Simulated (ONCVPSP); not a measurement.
# Building the ONCV potential for Rh (Z = 45) (PW91, scalar-relativistic).

- Element: Rh
- Generator: ONCVPSP 4.0.1
- Type: optimised norm-conserving Vanderbilt (ONCV)
- Functional: PW91
- Relativity: scalar-relativistic
- Frozen core: [Ar] 3d10
- Valence charge: 17
- Reference configuration: 4s2 4p6 4d8 5s0.5 5p0.5
- Partial waves: 4s+5s: rc 1.85 bohr, ncon 4, nbas 8, qcut 5 1/bohr, 2 projectors; 4p+5p: rc 1.65 bohr, ncon 4, nbas 7, qcut 6.7 1/bohr, 2 projectors; 4d: rc 1.40 bohr, ncon 4, nbas 9, qcut 8 1/bohr, 2 projectors, debl 2.3 Ha
- Local potential: polynomial inside 1.00 bohr (lpopt 5, dvloc0 3 Ha)
- Core correction: Teter function, fcfact 5.5, rcfact 1.5

All-electron outer shells of the reference configuration (PW91, scalar-relativistic, ld1.x):

| shell | level (eV) | outermost node (bohr) | outermost maximum (bohr) |
| --- | --- | --- | --- |
| 3p | -483.90 | 0.15 | 0.34 |
| 3d | -301.67 | – | 0.29 |
| 4s | -83.49 | 0.47 | 0.88 |
| 4p | -51.42 | 0.47 | 0.94 |
| 4d | -6.90 | 0.46 | 1.14 |
| 5s | -4.99 | 1.19 | 2.60 |
| 5p | -1.33 | 1.35 | 3.74 |

Does the generator finish with these settings?

Yes, a potential is produced and its reference levels are reproduced.

Estimate the cutoffs (Ha) at which the residual kinetic energy of the hardest occupied pseudo-wave falls to 1 and 0.1 mHa per electron.

26 Ha and 31 Ha.

Does the potential have ghost states?

No bound ghost flagged; GHOST(+) flagged for s at 107.8 eV.

Which valence shell sets the plane-wave cutoff?

4d: 26 Ha for 1 mHa per electron, against 16 Ha for 4p.

Its largest configuration-test error is -1.7 meV (4s2 4p6 4d8 5s0 5p0). 2 of 4 tests not solved or not reliable.

Timing: the ONCVPSP run behind this took 4.9 s on one thread (processor not recorded).
